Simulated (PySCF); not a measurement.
The aim was a calculation of C2H9AlN (SMILES [CH3][Al+]([CH3])<-[NH3]), charge +1, singlet, geometry from GFN2-xTB (such geometries of metal compounds can be far from the true shape) with TPSS/6-31G (PySCF).

PySCF was given this input:
```python
from pyscf import gto, scf, dft

mol = gto.Mole()
mol.atom = '''
    Al    0.00934133    0.34680538    0.08751643
    C     1.48121298    0.98782528   -1.04474533
    H     2.44737721    0.56179644   -0.74388323
    H     1.59141804    2.07757082   -1.00323139
    H     1.32872680    0.72191018   -2.09966435
    C    -1.44831118    0.43985465    1.40139917
    H    -2.38206330    0.01906165    1.00402277
    H    -1.66697597    1.46985825    1.70580124
    H    -1.21230694   -0.11574837    2.31847689
    N    -0.03813516   -1.66758792   -0.41638179
    H    -0.70643767   -1.85715792   -1.16634600
    H    -0.31685668   -2.26254855    0.36733338
    H     0.86521673   -2.01617663   -0.74547325
'''
mol.basis = '6-31g'
mol.charge = 1
mol.verbose = 4
mol.build()

mf = dft.RKS(mol)
mf.xc = ',tpss'
mf.kernel()
```

It wrote (shortened):

```
PySCF version 2.14.0

[INPUT] verbose = 4
[INPUT] num. atoms = 13
[INPUT] num. electrons = 40
[INPUT] charge = 1
[INPUT] spin (= nelec alpha-beta = 2S) = 0
[INPUT] symmetry False subgroup None
[INPUT] Mole.unit = angstrom
[INPUT] Symbol           X                Y                Z      unit          X                Y                Z       unit  Magmom
[...]
nuclear repulsion = 158.710676052867
number of shells = 40
number of NR pGTOs = 148
number of NR cGTOs = 58
basis = 6-31g
ecp = {}

******** <class 'pyscf.dft.rks.RKS'> ********
method = RKS
initial guess = minao
damping factor = 0
level_shift factor = 0
DIIS = <class 'pyscf.scf.diis.CDIIS'>
diis_start_cycle = 1
diis_space = 8
diis_damp = 0
SCF conv_tol = 1e-09
SCF conv_tol_grad = None
SCF max_cycles = 50
direct_scf = True
direct_scf_tol = 1e-13
XC library pyscf.dft.libxc version 7.1.2
    S. Lehtola, C. Steigemann, M. J. T. Oliveira, and M. A. L. Marques,  SoftwareX 7, 1–5 (2018)
XC functionals = ,tpss
    J. Tao, J. P. Perdew, V. N. Staroverov, and G. E. Scuseria,  Phys. Rev. Lett. 91, 146401 (2003)
    J. P. Perdew, J. Tao, V. N. Staroverov, and G. E. Scuseria,  J. Chem. Phys. 120, 6898 (2004)
radial grids:
    Treutler-Ahlrichs [JCP 102, 346 (1995); DOI:10.1063/1.469408] (M4) radial grids

becke partition: Becke, JCP 88, 2547 (1988); DOI:10.1063/1.454033
pruning grids: <function nwchem_prune>
grids dens level: 3
symmetrized grids: False
atomic radii adjust function: <function treutler_atomic_radii_adjust>
small_rho_cutoff = 0
Set gradient conv threshold to 3.16228e-05
Initial guess from minao.
tot grids = 149592
init E= -340.446306052259
[...]
cycle= 1 E= -340.235679066656  delta_E= 0.211  |g|= 1.96  |ddm|= 5.32
[...]
cycle= 2 E= -338.601236561512  delta_E= 1.63  |g|= 3.43  |ddm|= 5.23
[...]
cycle= 3 E= -341.115637487733  delta_E= -2.51  |g|= 0.333  |ddm|= 2.36
[...]
cycle= 4 E= -341.140802011778  delta_E= -0.0252  |g|= 0.134  |ddm|= 0.886
[...]
cycle= 5 E= -341.145352564933  delta_E= -0.00455  |g|= 0.0504  |ddm|= 0.254
[...]
cycle= 6 E= -341.146037148882  delta_E= -0.000685  |g|= 0.0273  |ddm|= 0.0908
[...]
cycle= 7 E= -341.146210948612  delta_E= -0.000174  |g|= 0.00392  |ddm|= 0.0331
[...]
cycle= 8 E= -341.146215220196  delta_E= -4.27e-06  |g|= 0.00221  |ddm|= 0.00938
[...]
cycle= 9 E= -341.146216587997  delta_E= -1.37e-06  |g|= 0.000663  |ddm|= 0.00398
[...]
cycle= 10 E= -341.146216721304  delta_E= -1.33e-07  |g|= 7.88e-05  |ddm|= 0.00114
[...]
cycle= 11 E= -341.14621672335  delta_E= -2.05e-09  |g|= 1.86e-05  |ddm|= 0.00019
[...]
cycle= 12 E= -341.146216723521  delta_E= -1.71e-10  |g|= 2.28e-06  |ddm|= 5.11e-05
[...]
Extra cycle  E= -341.146216723518  delta_E= 3.64e-12  |g|= 3.9e-06  |ddm|= 1.25e-05
converged SCF energy = -341.146216723518
```

**Question.** Diagnose this run.

**Answer.** A comma was put ahead of the name, which keeps the correlation part alone. The run ends without an error, but with the wrong result: -341.14622 Eh against -378.61176 Eh for the correct input (37.47 Eh). Signs: functional in use ,tpss in place of tpss. Mend: 'tpss'.
```diff
 mf = dft.RKS(mol)
-mf.xc = ',tpss'
+mf.xc = 'tpss'
 mf.kernel()
```
